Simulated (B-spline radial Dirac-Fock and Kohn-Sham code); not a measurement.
**Binding energies of Cm⁵⁺**

System: curium as Cm⁵⁺, configuration [Rn] 5f5, inside a Watson sphere of charge -5 and radius 1.8 Å (a model of the Madelung potential; inside it an electron's potential energy is raised by 40.0 eV); nuclear rms radius 5.8153 fm (A = 247).

Model: relaxed Dirac-Fock hole states (ΔSCF) with Breit and QED corrections and a finite nucleus. Program: a B-spline atomic structure program. Correlation energy is missing from these numbers. Energies are counted from the vacuum level.

All terms are in eV, carry their sign (relaxation lowers the binding energy) and add up to the binding energy; ⟨r⟩ is the mean radius of the orbital in the initial state.

| subshell | −ε (Koopmans) | relaxation | Breit | QED | binding energy | ⟨r⟩ (bohr) |
| --- | --- | --- | --- | --- | --- | --- |
| K (1s) | 129224.7 | -107.27 | -557.48 | -298.45 | 128261.5 | 0.013 |
| L1 (2s) | 24749.8 | -63.60 | -70.72 | -50.78 | 24564.7 | 0.053 |
| L2 (2p1/2) | 23876.7 | -69.77 | -117.14 | -5.04 | ? | 0.043 |
| L3 (2p3/2) | 19132.6 | -62.78 | -60.34 | -6.87 | 19002.6 | 0.053 |
| M1 (3s) | 6440.8 | -35.63 | -14.21 | -11.92 | 6379.0 | 0.138 |
| M2 (3p1/2) | 6043.1 | -37.35 | -23.95 | -1.54 | 5980.3 | 0.129 |
| M3 (3p3/2) | 4927.2 | -33.50 | -11.48 | -1.87 | 4880.4 | 0.148 |
| M4 (3d3/2) | 4307.4 | -37.40 | -10.35 | 0.81 | 4260.5 | 0.128 |
| M5 (3d5/2) | 4088.2 | -36.16 | -6.84 | 0.28 | 4045.5 | 0.134 |
| N1 (4s) | 1747.6 | -16.21 | -3.32 | -3.21 | 1724.8 | 0.298 |
| N2 (4p1/2) | 1564.7 | -16.43 | -5.72 | -0.33 | 1542.2 | 0.296 |
| N3 (4p3/2) | 1263.8 | -14.43 | -2.32 | -0.44 | 1246.6 | 0.332 |
| N4 (4d3/2) | 973.8 | -14.81 | -1.76 | 0.25 | 957.4 | 0.328 |
| N5 (4d5/2) | 918.9 | -14.24 | -0.90 | 0.12 | 903.9 | 0.338 |
| N6 (4f5/2) | 536.4 | -15.26 | -0.06 | 0.24 | 521.3 | 0.324 |
| N7 (4f7/2) | 521.8 | -14.95 | 0.33 | 0.18 | 507.4 | 0.330 |
| O1 (5s) | 429.4 | -6.07 | -0.74 | -0.81 | 421.7 | 0.617 |
| O2 (5p1/2) | 353.5 | -5.80 | -1.26 | -0.05 | 346.3 | 0.638 |
| O3 (5p3/2) | 278.7 | -4.83 | -0.41 | -0.08 | 273.4 | 0.713 |
| O4 (5d3/2) | 163.8 | -4.16 | -0.21 | 0.08 | 159.5 | 0.787 |
| O5 (5d5/2) | 152.2 | -3.89 | -0.04 | 0.05 | 148.4 | 0.813 |
| O6,7 (5f) | 30.74 | -2.13 | 0.13 | 0.04 | 28.78 | 1.106 |
| P1 (6s) | 81.94 | -1.02 | -0.15 | -0.18 | 80.59 | 1.322 |
| P2 (6p1/2) | 55.57 | -0.91 | -0.24 | -0.01 | 54.42 | 1.431 |
| P3 (6p3/2) | 40.47 | -0.61 | -0.06 | -0.01 | 39.78 | 1.616 |

Task: Which binding energy belongs in the row of L2 (2p1/2)?

Result: 23684.8 eV, the sum of the terms in that row (to rounding).

For the deepest level, K (1s), the Breit terms make up -0.435 % of the binding energy, QED -0.233 % and orbital relaxation -0.084 %.

Spin-orbit splittings: 2p 4682.2 eV, 3p 1099.9 eV, 3d 214.9 eV, 4p 295.5 eV, 4d 53.54 eV, 4f 13.97 eV, 5p 72.92 eV, 5d 11.12 eV.

Values without a named source are computed, but for edge energies of neutral atoms, which are taken from tables.
